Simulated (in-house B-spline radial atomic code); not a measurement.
Orbital energies and mean radii along the 16-electron series, configuration 1s2 2s2 2p6 3s2 3p1/2(2) 3p3/2(2). The effective charge is n√(-2ε), a non-relativistic measure. Computed with a radial B-spline atomic code at the basis-set limit: Dirac-Hartree-Fock, jj configuration that fills j = l - 1/2 first, finite nuclei.

| ion | Z | energy of 3s1/2 (Eh) | mean radius of 3s1/2 (bohr) | energy of 2s1/2 (Eh) | mean radius of 2s1/2 (bohr) | effective charge of 3s1/2 |
| --- | --- | --- | --- | --- | --- | --- |
| Rn70+ | 86 | -351.41 | 0.15198 | -883.5 | 0.061838 | 79.532 |
| Fr71+ | 87 | -361.96 | 0.14957 | -909.95 | 0.060812 | 80.717 |
| Ra72+ | 88 | -372.72 | 0.1472 | -936.96 | 0.059806 | 81.908 |
| Ac73+ | 89 | -383.71 | 0.14488 | -964.58 | 0.058817 | 83.107 |
| Th74+ | 90 | ? | ? | ? | ? | ? |
| Pa75+ | 91 | ? | ? | ? | ? | ? |
| U76+ | 92 | -417.99 | 0.13822 | -1051.05 | 0.055963 | 86.74 |

(1) Fill in the row of Th74+.

(2) Fill in the row of Pa75+.

(3) How does the screening of 3s1/2 change?

Answers

(1) energy of 3s1/2 (Eh): -394.9; mean radius of 3s1/2 (bohr): 0.14262; energy of 2s1/2 (Eh): -992.77; mean radius of 2s1/2 (bohr): 0.057849; effective charge of 3s1/2: 84.311.

(2) energy of 3s1/2 (Eh): -406.34; mean radius of 3s1/2 (bohr): 0.14039; energy of 2s1/2 (Eh): -1021.62; mean radius of 2s1/2 (bohr): 0.056896; effective charge of 3s1/2: 85.523.

(3) Z less the effective charge goes from 6.47 at Z = 86 to 5.26 at Z = 92; as the effective charge is taken from the energy by the non-relativistic formula, relativistic binding enters this too.

Time and hardware: 7 timed runs behind this took 0.15 to 0.23 s of wall time each (median 0.15 s), on one thread (processor not recorded).
